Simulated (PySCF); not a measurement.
Input of a run (PBE0-D3(BJ)/def2-SVP geometry optimisation, gas phase, def2 core potentials past Kr (PySCF 2.14.0)), started from GFN2-xTB:
```
{"job": {"xc": "PBE0", "basis": "def2-SVP", "d3": "d3bj", "grid": 1, "maxiter": 40, "kind": "geom"}, "charge": 0, "multiplicity": 1}
Au    -0.082640    -0.766200     1.073730
C      0.004810    -0.901020     2.860450
O      0.184530    -0.874360     3.983360
O     -0.081700    -0.587920    -0.810440
C     -0.018800     0.546820    -1.601960
H     -0.921340     1.166240    -1.493160
H      0.063770     0.242290    -2.652050
H      0.851370     1.174140    -1.359920
```

Output (energies in Eh, forces in Eh/bohr):
```
step   0  E = -363.76448829  max force = 0.040149
step   1  E = -363.76861793  max force = 0.008450
step   2  E = -363.76904907  max force = 0.002670
step   3  E = -363.76925440  max force = 0.002646
step   4  E = -363.76932216  max force = 0.001945
step   5  E = -363.76933773  max force = 0.000417
step   6  E = -363.76934147  max force = 0.000262
optimisation converged
```

Summarise the run.

The energy falls by 12.7 kJ/mol over 7 energy and gradient evaluations, the largest force component goes from 0.0401 to 2.6e-04 Eh/bohr, and the atoms move by 0.081 Å rms after alignment. The bond that changes most is Au1–C2 (ends: gold bonded to C and O; carbon bonded to Au and O), which lengthens by 0.082 Å. Bonds longer at the end by more than 0.005 Å: 6 of 7; shorter: 0. Among the angles that change most is Au1–C2–O3, from 171.5° to 177.4°. The energy never rose by more than 1e-6 Eh on the way. The first step brought 85 % of the lowering.

What are the final bond lengths?

Au1–C2 1.876 Å, Au1–O4 1.933 Å, C2–O3 1.135 Å, O4–C5 1.391 Å, C5–H6 1.109 Å, C5–H7 1.105 Å, C5–H8 1.109 Å. Numbering counts from 1 in the input's order; the species is Au(CO)(OMe) (`C[O][Au]<-[C-]#[O+]`).

The run used 103 basis functions and 54 SCF cycles in all. Hardware: one thread, x86-64 server, on a shared host. Cost: 42 s.

No frequency check.
